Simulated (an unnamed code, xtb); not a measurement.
Ranking isomers of C2H6ClSi

12 gas-phase structures of C2H6ClSi, found in a search over its isomers (lower ones may exist). Each was relaxed with GFN2-xTB; where two conformers were screened, the lower at r2SCAN-D4/def2-SVP//GFN2-xTB is listed:

A. `[SiH3][CH]CCl`, a doublet
B. `[CH2][Si@@H](C)Cl`, a doublet
C. `C[C]([SiH3])Cl`, a doublet
D. `C[C@H]([SiH2])Cl`, a doublet
E. `C[SiH2][CH]Cl`, a doublet
F. `C[SiH]CCl`, a doublet
G. `C[Si](C)Cl`, a doublet
H. `[SiH3]C[CH]Cl`, a doublet
I. `CC[SiH]Cl`, a doublet
J. `C[CH][SiH2]Cl`, a doublet
K. `[CH2]C[SiH2]Cl`, a doublet
L. `[SiH2]CCCl`, a doublet

**Question.** Make a reasoned guess at their ranking by r2SCAN-D4/def2-SVP//GFN2-xTB single-point energy.

**Answer.** Calculated order at r2SCAN-D4/def2-SVP//GFN2-xTB: G (0.0), B (12.4), I (12.9), J (19.8), K (23.1), F (42.8), E (47.1), L (50.5), C (51.1), D (51.6), H (55.8), A (58.2) kcal/mol. Less than 1 kcal/mol parts B and I; L and C; C and D, so the order within those pairs means little.

Energies above the lowest of each column, in kcal/mol; the last columns are at r2SCAN-D4/def2-SVP geometries and were run for some of them only (a dash: not run or not comparable):

```tsv
structure	GFN2-xTB	HF/STO-3G	r2SCAN-D4/def2-SVP//GFN2-xTB	r2SCAN-D4/def2-SVP	CCSD(T)/def2-SVP + ΔMP2/def2-TZVPP
G	3.1	0.0	0.0	0.0	0.0
B	18.1	8.5	12.4	11.6	10.7
I	0.0	13.7	12.9	12.4	12.8
J	6.2	17.8	19.8	19.2	–
K	13.1	22.7	23.1	–	–
F	34.6	45.9	42.8	–	–
E	39.2	46.4	47.1	–	–
L	30.5	57.7	50.5	–	–
C	27.6	51.9	51.1	–	–
D	29.3	57.7	51.6	–	–
H	33.3	58.2	55.8	–	–
A	37.1	56.4	58.2	–	–
```

CCSD(T)/def2-SVP + ΔMP2/def2-TZVPP puts G lowest of those it was run on; GFN2-xTB picks I. Flexible structures stand in one conformer each, not always the lowest. Frequencies (r2SCAN-D4/def2-SVP) were run for B, G, I alone. The ΔMP2 step shifts differences by up to 3.4 kcal/mol, which makes them less sure. Open shells are spin-unrestricted. ΔMP2 is the change of the MP2 energy from the smaller to the larger basis.

Over these structures GFN2-xTB departs from r2SCAN-D4/def2-SVP//GFN2-xTB by 7.8 kcal/mol on average once a common shift is removed. The r2SCAN-D4/def2-SVP//GFN2-xTB energy: about 4.5 s on a shared host (unnamed code, xtb 6.7.1).

Hardware used for the timed runs behind this: 2 threads of Intel Xeon at 2.5 GHz (Skylake/Cascade Lake). The machines were shared, and the unnamed code was a development build.
